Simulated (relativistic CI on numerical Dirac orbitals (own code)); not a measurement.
**Mt XCIX: sensitivity of the levels to the model**

Base calculation: Dirac-Coulomb-Breit CI, KLI orbitals optimised for each configuration, a model potential for QED, unscaled Slater integrals.

CI space (outside the closed core [Ne]): 3s, 3p, 3d, 4s, 4p, 4d, 4f, 5s, 5p, 5d, 5f, 5g, 6s, 6p, 6d, 7s, 7p. Levels of other configurations are missing.

The lowest level and the first level of each name with at least 55 % of one term (blank where a level has no safe partner in the second run):

```csv
Level,Base (eV),Shift (eV)
3s 2S_1/2,0.0,0.0
3p 2P°_1/2,297.2,+17.9
3p 2P°_3/2,2938.0,+18.7
3d 2D_3/2,3239.3,+24.5
3d 2D_5/2,3735.6,+23.5
4s 2S_1/2,8821.7,+14.7
4p 2P°_1/2,8941.0,+21.9
4p 2P°_3/2,10017.0,+22.0
4d 2D_3/2,10130.6,+24.3
4d 2D_5/2,10345.2,+23.9
4f 2F°_5/2,10397.0,+24.5
4f 2F°_7/2,10491.7,+24.3
5s 2S_1/2,12669.7,+19.6
5p 2P°_1/2,12728.3,+23.2
```

At this charge energies of transitions that change n are usually good to better than 1 %, and those within a shell (Δn = 0) to a few per cent.

Question: One thing was changed in a second run, which moved the levels as shown. Which?
A. Breit term removed
B. QED terms removed
C. one mean potential for all configurations
D. configuration mixing switched off

Answer: B. QED terms removed. QED shifts follow the density of s (and p1/2) electrons at the nucleus, so configurations move by their count of such electrons; where none moves, the smaller shifts of p3/2 electrons and of j = l + 1/2 against j = l − 1/2 set the pattern.

Timing: of two timed runs behind this, the shorter needed 0.22 s of wall time and the longer 0.66 s, on one thread (processor not recorded).
